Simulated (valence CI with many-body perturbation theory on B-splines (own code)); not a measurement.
**Valence orbitals of Mc32+**

Calculated by valence CI with perturbative core correlation (CI+MBPT): five valence electrons over a frozen Dirac-Fock core [Xe] 4f14 5d10, a basis of 7 s, 7 p, 7 d, 7 f, 4 g, 2 h functions for each j, with the one-electron correlation potential Σ1 (screened to all orders), the two-electron term Σ2, the three-electron term Σ3, Breit, model QED; selected single and double excitations, second order for the rest, scaled by the run's own slope (own B-spline code, finite nucleus).

No measured spectrum was set against this ion. As an estimate, large intervals hold to a few tenths of a per cent, small ones and those within an open d or f shell to about a per cent. Among the levels kept, up to 990 cm⁻¹ of a level comes from second order outside the variational space, and about a tenth of that is noise between levels of different J, which matters for small intervals. The start configuration was taken from a lighter ion of the sequence.

These are the spectroscopic orbitals of the CI (the correlating ones are not listed), shaped by the core and the other valence electrons. h is the expectation value of the core's Dirac-Fock operator, without the valence repulsion; Σ1 is computed up to l = 3 at one energy for each symmetry, that of its lowest orbital but kept below the first core excitation, so for empty shells it is not the orbital's own correlation shift; Breit and QED include the response of the core.

| Orbital | h (hartree) | Σ1 (cm⁻¹) | Breit (cm⁻¹) | QED (cm⁻¹) | ⟨r⟩ (bohr) |
| --- | --- | --- | --- | --- | --- |
| 6s1/2 | -39.242 | -28176 | 8780 | 6450 | 0.7478 |
| 7s1/2 | -25.189 | -9319 | 4377 | 3198 | 1.167 |
| 8s1/2 | -17.628 | -4550 | 2450 | 1823 | 1.677 |
| 6p1/2 | -37.145 | -29912 | 13264 | 1391 | 0.7686 |
| 7p1/2 | -24.079 | -9829 | 6749 | 709 | 1.200 |
| 8p1/2 | -16.964 | -4824 | 3758 | 412 | 1.721 |
| 6p3/2 | -32.898 | -21947 | 4551 | 1340 | 0.8765 |
| 7p3/2 | -21.885 | -8310 | 2514 | 742 | 1.324 |
| 8p3/2 | -15.661 | -4253 | 1840 | 445 | 1.868 |
| 6d3/2 | -29.762 | -17468 | 3713 | -261 | 0.9235 |
| 7d3/2 | -20.133 | -7394 | 2105 | -140 | 1.397 |
| 8d3/2 | -14.585 | -4014 | 1303 | -84.5 | 1.963 |
| 6d5/2 | -29.068 | -15760 | 2308 | -38.5 | 0.9485 |
| 7d5/2 | -19.754 | -6870 | 1330 | -17.0 | 1.426 |
| 8d5/2 | -14.353 | -3778 | 861 | -9.1 | 1.996 |
| 5f5/2 | -40.477 | -25867 | 1982 | -1052 | 0.5620 |
| 6f5/2 | -25.246 | -12757 | 1050 | -380 | 1.012 |
| 5f7/2 | -40.06 | -24384 | 44.7 | -741 | 0.5706 |
| 6f7/2 | -25.049 | -12573 | 274 | -258 | 1.022 |
| 5g7/2 | -31.537 |  | -1278 | -505 | 0.6062 |
| 5g9/2 | -31.471 |  | -2056 | -425 | 0.6096 |

Among the shells of the start configuration 5f3 6s2, Σ1 is largest in size for 6s1/2, where it is 0.33 % of h.

Lowest root of each symmetry, sizes in configuration state functions:

```
   J  Parity  Roots  Reference  Variational  Second order  Change by selected CI (cm⁻¹)  Change by second order (cm⁻¹)
 1/2    even      6         44        31991        751196                        -17045                            -37
 3/2    even     11         82        30923       1574139                        -14048                           -148
 5/2    even     14        106        29028       2120544                        -14393                           -302
 7/2    even     15        113        28541       2470076                        -11535                           -347
 9/2    even     15        107        28526       2585752                        -13027                           -376
11/2    even     14         87        28078       2535657                        -11131                           -339
13/2    even     10         64        28725       2226807                        -11344                           -295
15/2    even      7         43        29658       1897084                        -11692                           -179
17/2    even      5         25        31119       1452026                        -12473                            -96
19/2    even      3         10        30571       1134457                        -12082                            -47
21/2    even      2          3        24567        788646                        -12619                            -28
 1/2     odd      6         49        27977        490173                        -11540                            -22
 3/2     odd     14         94        28064       1533456                        -11336                           -154
 5/2     odd     18        121        27176       2189420                        -12108                           -152
 7/2     odd     19        132        25102       2133556                        -10671                           -293
 9/2     odd     19        128        25898       2248018                        -11030                           -420
11/2     odd     18        111        24985       2137948                        -11106                           -386
13/2     odd     13         84        24904       1916905                        -10901                           -375
15/2     odd     10         62        25476       1733009                        -10585                           -235
17/2     odd      8         37        24287        903119                         -9685                           -122
19/2     odd      4         20        24220        680797                         -9796                            -34
21/2     odd      3          9        20712        494377                         -9595                            -14
23/2     odd      1          3        10061        331853                         -9472                            -15
```

Timing: the run behind this took 21 min on one thread of Intel Xeon at 2.3 GHz. The host was shared with other jobs.
